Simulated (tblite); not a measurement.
Compound: CH12AsNSi3.
Bonds: C1–Si2, Si2–As3, As3–Si4, Si4–N5, N5–Si6. Hydrogens: H7, H8, H9 on C1; H10, H11 on Si2; H12 on As3; H13, H14 on Si4; H15 on N5; H16, H17, H18 on Si6.

Computed with GFN2-xTB (tblite), gas phase: L-BFGS steps from a force-field or distance-geometry start until the largest atomic force falls under 0.01 eV/Å.

Step 122: E = -511.2953 eV
```
atom  x, y, z in Å  |  force x, y, z in eV/Å
C1     -1.8778    1.3883   -0.0896    0.016  -0.004  -0.005
Si2    -2.4624   -0.3870   -0.4388   -0.019  -0.007  -0.030
As3    -1.0379   -1.8125    0.7332    0.001  -0.010  -0.005
Si4     0.8558   -1.4697   -0.5610    0.035  -0.011  -0.014
N5      1.5382    0.0118    0.0418   -0.016  -0.013   0.014
Si6     2.8151    0.9929   -0.5846    0.001  -0.001   0.007
H7     -2.5011    2.1342   -0.5704   -0.031   0.002   0.011
H8     -1.8860    1.5862    0.9813    0.026   0.021  -0.046
H9     -0.8614    1.5253   -0.4525    0.003   0.010   0.049
H10    -3.8541   -0.5188    0.0424    0.026  -0.006  -0.007
H11    -2.5133   -0.5792   -1.9020    0.002  -0.004   0.024
H12    -1.4471   -3.0223   -0.0610   -0.017  -0.009  -0.007
H13     0.6864   -1.2553   -2.0082   -0.017  -0.009   0.020
H14     1.8242   -2.5801   -0.4215   -0.016   0.036   0.005
H15     1.2776    0.2336    0.9920    0.010   0.018  -0.030
H16     4.0116    0.8502    0.2499    0.027  -0.006   0.008
H17     3.0656    0.5206   -1.9418   -0.027   0.027   0.018
H18     2.3579    2.3880   -0.5504   -0.004  -0.033  -0.016
```

Step 123: E = -511.2960 eV
```
atom  x, y, z in Å  |  force x, y, z in eV/Å
C1     -1.8861    1.3958   -0.0752    0.012  -0.009  -0.027
Si2    -2.4517   -0.3824   -0.4442   -0.029   0.002  -0.032
As3    -1.0381   -1.8140    0.7335   -0.007  -0.010   0.000
Si4     0.8620   -1.4790   -0.5529    0.007  -0.004  -0.017
N5      1.5369    0.0101    0.0387    0.001  -0.006   0.011
Si6     2.8105    0.9908   -0.5958    0.011  -0.012   0.015
H7     -2.5033    2.1401   -0.5669   -0.043  -0.008   0.025
H8     -1.9164    1.5887    0.9959    0.027   0.027  -0.043
H9     -0.8649    1.5424   -0.4195    0.019   0.000   0.056
H10    -3.8507   -0.5259    0.0145    0.038  -0.005  -0.009
H11    -2.4785   -0.5667   -1.9093   -0.002   0.000   0.026
H12    -1.4529   -3.0197   -0.0650   -0.011  -0.006  -0.003
H13     0.6946   -1.2740   -2.0012   -0.011  -0.013   0.013
H14     1.8282   -2.5883   -0.4001   -0.001   0.030   0.003
H15     1.2822    0.2327    0.9900    0.007   0.020  -0.024
H16     4.0145    0.8473    0.2286    0.019  -0.009   0.002
H17     3.0496    0.5226   -1.9562   -0.025   0.021   0.016
H18     2.3554    2.3855   -0.5562   -0.012  -0.018  -0.012
```

Step 124: E = -511.2965 eV
```
atom  x, y, z in Å  |  force x, y, z in eV/Å
C1     -1.8931    1.4024   -0.0675    0.009  -0.019  -0.037
Si2    -2.4439   -0.3788   -0.4475   -0.009   0.014  -0.005
As3    -1.0368   -1.8158    0.7326   -0.015  -0.012  -0.001
Si4     0.8675   -1.4870   -0.5496   -0.019   0.003  -0.015
N5      1.5360    0.0075    0.0355    0.012  -0.006   0.002
Si6     2.8074    0.9890   -0.6018    0.022  -0.012   0.023
H7     -2.5084    2.1444   -0.5649   -0.047  -0.013   0.023
H8     -1.9365    1.5932    1.0027    0.020   0.028  -0.019
H9     -0.8692    1.5568   -0.3984    0.038  -0.003   0.044
H10    -3.8445   -0.5296   -0.0002    0.018  -0.009  -0.004
H11    -2.4570   -0.5581   -1.9113   -0.004  -0.001  -0.007
H12    -1.4583   -3.0198   -0.0671   -0.002   0.006   0.002
H13     0.7004   -1.2885   -1.9985   -0.004  -0.015   0.011
H14     1.8329   -2.5945   -0.3864    0.009   0.024   0.000
H15     1.2852    0.2310    0.9873   -0.002   0.019  -0.010
H16     4.0157    0.8447    0.2167    0.014  -0.010  -0.001
H17     3.0403    0.5263   -1.9640   -0.021   0.010   0.000
H18     2.3534    2.3831   -0.5589   -0.019  -0.005  -0.007
```

Step 125: E = -511.2969 eV
```
atom  x, y, z in Å  |  force x, y, z in eV/Å
C1     -1.9006    1.4096   -0.0521    0.029  -0.016  -0.017
Si2    -2.4330   -0.3739   -0.4555   -0.008   0.033   0.000
As3    -1.0377   -1.8162    0.7337   -0.024  -0.008  -0.002
Si4     0.8722   -1.4962   -0.5424   -0.035   0.014  -0.010
N5      1.5335    0.0059    0.0320    0.026  -0.003  -0.003
Si6     2.8015    0.9869   -0.6132    0.032  -0.016   0.022
H7     -2.5107    2.1501   -0.5596   -0.027  -0.027   0.034
H8     -1.9669    1.5966    1.0191    0.009   0.010  -0.059
H9     -0.8692    1.5731   -0.3583   -0.004  -0.013   0.039
H10    -3.8415   -0.5373   -0.0342    0.038  -0.004  -0.010
H11    -2.4172   -0.5441   -1.9214   -0.009   0.006   0.009
H12    -1.4639   -3.0195   -0.0658    0.003   0.013   0.003
H13     0.7092   -1.3092   -1.9933    0.001  -0.017   0.014
H14     1.8370   -2.6012   -0.3640    0.018   0.020  -0.003
H15     1.2898    0.2318    0.9851   -0.012   0.013  -0.004
H16     4.0186    0.8404    0.1934    0.001  -0.010  -0.008
H17     3.0203    0.5282   -1.9789   -0.016   0.005  -0.004
H18     2.3498    2.3812   -0.5659   -0.022   0.001   0.001
```

Question: Estimate the geometry and energy of step 126. (The exact step hangs on the optimiser's Hessian estimate; all steps are aligned on step 125, rigid shifts and turns removed.)

Answer: E = -511.2974 eV, largest force 0.057 eV/Å
```
atom  x, y, z in Å  |  force x, y, z in eV/Å
C1     -1.9001    1.4091   -0.0521    0.007  -0.002  -0.027
Si2    -2.4298   -0.3737   -0.4564    0.008   0.014   0.012
As3    -1.0397   -1.8215    0.7331   -0.026   0.004   0.010
Si4     0.8714   -1.4959   -0.5389   -0.052   0.023  -0.001
N5      1.5328    0.0059    0.0351    0.039   0.023  -0.001
Si6     2.8007    0.9855   -0.6130    0.030  -0.016   0.010
H7     -2.5107    2.1500   -0.5589   -0.014  -0.034   0.026
H8     -1.9667    1.5965    1.0170   -0.016   0.011   0.012
H9     -0.8686    1.5740   -0.3511    0.040  -0.005  -0.007
H10    -3.8378   -0.5369   -0.0391    0.010  -0.008  -0.003
H11    -2.4093   -0.5442   -1.9207   -0.010   0.005  -0.018
H12    -1.4652   -3.0215   -0.0712    0.004   0.012  -0.001
H13     0.7033   -1.3082   -1.9881    0.004  -0.015  -0.004
H14     1.8383   -2.5970   -0.3630    0.035  -0.003   0.000
H15     1.2881    0.2384    0.9862   -0.021  -0.001  -0.002
H16     4.0215    0.8388    0.1880   -0.006  -0.011  -0.008
H17     3.0121    0.5264   -1.9796   -0.011   0.002  -0.007
H18     2.3509    2.3804   -0.5688   -0.023   0.001   0.008
```

The energy changes by -0.0005 eV. The first-order estimate −F·Δx gives -0.0010 eV and the mean of the old and new forces, exact on a quadratic surface, -0.0005 eV. The step makes an angle of 72° with the force vector and moves no atom by more than 0.008 Å.

What follows is the cost of the whole relaxation. The run took 3.5 s of wall time on one thread of an Intel Xeon at 2.70 GHz, no GPU, shared host.
